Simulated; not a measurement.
A nudged elastic band was laid between two geometries of C$_{3}$H$_{6}$GeO (11 atoms, charge 0, multiplicity 1).

All numbers below come from RKS B3LYP-D4/def2-SVP.

```yaml
movable_images: 9
climbing_image: yes
spring: 5.0 eV/Å²
optimiser: quadratic models (default)
start_path: through a guess of the saddle point
force_threshold: 0.05 eV/Å
iteration_limit: 51
end_points: relaxed
```

Initial state:

```xyz
11
Properties=species:S:1:pos:R:3
C -0.065 1.741 2.123
C 0.313 0.659 1.722
O 0.722 -0.492 1.298
Ge -0.098 -1.270 -0.165
C 0.084 -0.008 -1.637
H -0.386 2.691 2.498
H 0.702 -2.572 -0.323
H -1.560 -1.518 0.255
H -0.345 0.959 -1.338
H 1.146 0.131 -1.885
H -0.448 -0.379 -2.527
```

Final state:

```xyz
11
Properties=species:S:1:pos:R:3
C -0.225 1.588 2.856
C 0.068 0.830 1.963
O 0.358 0.052 0.944
Ge -1.180 -0.923 -0.706
C 0.059 -0.306 -2.175
H -0.484 2.255 3.655
H -0.239 -2.179 -0.296
H 0.854 -0.739 1.216
H -0.234 0.681 -2.563
H 1.117 -0.279 -1.872
H -0.029 -1.036 -3.002
```

What changes between the two ends?

Bonds broken: Ge4–H8. Bonds formed: O3–H8. C3H6GeO becomes C2H2O + CH4Ge.

Give the energies along the band, and the barrier.

The run converged. The highest image is number 4 of 0 to 10, 2.48 eV above the first end and 0.71 eV above the last; the last end lies 1.76 eV above the first. Neighbouring images differ by up to 1.4 eV, so the band resolves the path poorly. A vibrational analysis at the climbing image gives 2 clearly imaginary modes (1291i, 62i cm⁻¹): a point of higher order, so a lower path passes nearby. The orbitals stay closed-shell, which can raise the energy where a bond breaks towards radicals; this wasn't checked here.

```tsv
image	path coordinate (Å)	energy (eV)	Ge4–H8 (Å)	O3–H8 (Å)
0	0.00	0.00	1.54	2.71
1	0.68	0.01	1.54	2.71
2	1.36	0.07	1.53	2.60
3	2.03	1.06	1.51	2.00
4	2.71	2.48	1.66	1.34
5	3.60	1.80	2.61	0.97
6	4.49	1.78	2.94	0.97
7	5.38	1.79	2.97	0.97
8	6.27	1.78	2.96	0.97
9	7.15	1.77	2.90	0.97
10	8.04	1.76	2.80	0.97
```

What is the geometry of the highest image?


```xyz
11
Properties=species:S:1:pos:R:3
C 0.063 1.698 1.890
C 0.097 0.488 1.767
O 0.123 -0.789 1.604
Ge -0.430 -1.518 -0.524
C 0.024 0.063 -1.601
H 0.051 2.759 2.037
H 0.722 -2.542 -0.789
H -0.975 -1.303 1.029
H -0.772 0.818 -1.559
H 0.950 0.495 -1.186
H 0.213 -0.228 -2.647
```

Time of the run: 14 min on 2 threads of Arm Neoverse V1, on a shared host, peak memory 0.3 GiB.
